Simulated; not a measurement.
Mc I, 115 electrons, occupied as [Rn] 5f14 6d10 7s2 7p3 (a chosen configuration; the ground configuration is not known). Calculated with a radial shooting solver on a logarithmic mesh with Libxc functionals: non-relativistic Kohn-Sham, r2SCAN, spin-unpolarised, spherical densities, point nucleus; meta-GGA in the generalised Kohn-Sham scheme; relativity is left out, which matters for an element this heavy.

X-ray form factor f0, the Fourier transform of the density (f0(0) = 115):

sin(theta)/lambda (1/angstrom)  f0 (electrons)
0.05                                   113.160
0.1                                    108.650
0.15                                   103.181
0.2                                     97.671
0.25                                    92.340
0.3                                     87.223
0.4                                     77.825
0.5                                     69.837
0.6                                     63.211
0.8                                     52.757
1                                       44.669
1.25                                    37.231
1.5                                     32.050
2                                       24.436

Time and hardware: the run behind this needed 0.15 s of wall time on one thread (processor not recorded).
